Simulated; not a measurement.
Results at the PBE0-D4/def2-TZVP geometry: LUMO energy (PBE/def2-TZVPP) -2.94 eV; LUMO energy (B3LYP/def2-TZVPP) -2.38 eV; HOMO–LUMO gap (PBE0/def2-TZVPP) 4.32 eV.

Each molecule was computed in one conformer, which needn't be the lowest.

(1) Which molecule gave them?
A. `N=[C]1[AlH][CH]1F`
B. `CC(=N)C[SeH]`
C. `OC[SiH2][SiH3]`
D. `[SiH3]C1=C[SiH2]1`

Results:

(1) A. The others give `CC(=N)C[SeH]`: -1.57, -0.79, 6.16; `OC[SiH2][SiH3]`: -0.84, -0.22, 7.46; `[SiH3]C1=C[SiH2]1`: -1.87, -1.02, 6.37.

B3LYP here is the variant with VWN-RPA as its local correlation; programs differ in this.

Wall-clock times of runs on species here: PBE0-D4/def2-TZVP vibrational analysis (3 runs), 2.5 to 2.9 min each. They ran on 2 to 4 threads of Arm Neoverse V2 or Intel Xeon Platinum 8375C (where recorded). Some shared hosts; development build.
